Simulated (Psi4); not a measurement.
Cl4MoO, charge -1, doublet, at a GFN2-xTB geometry (such geometries of metal compounds can be far from the true shape) (the multiplicity is a formal guess) (core potentials on Mo) (a gas-phase anion, which may not be bound at this level).

Here is a job for Psi4.
```
memory 2 GB

molecule {
-1 2
Mo    0.18481073   -0.20270312    0.16350579
O     1.13513898   -1.24503705    1.00428040
Cl   -1.22859589   -1.44997129   -1.24480088
Cl    0.73320875    1.99331915    0.80652187
Cl    1.28485643    0.36301879   -1.83813904
Cl   -1.78024356    0.18032907    1.39986003
}

set {
  basis def2-sv(p)
  reference uks
}

energy('pbe0')
print_variables()
```

What does this run give for the <S^2>, total energy, number of basis functions?


```
Property                          Result
-------------------------  -------------
<S^2>                              0.757
total energy               -1983.2131 Eh
number of basis functions            110
```

A gas-phase anion may not be bound at this level; its values then depend on the basis.

These values belong to the state on which the SCF converged, which isn't shown to be the lowest.
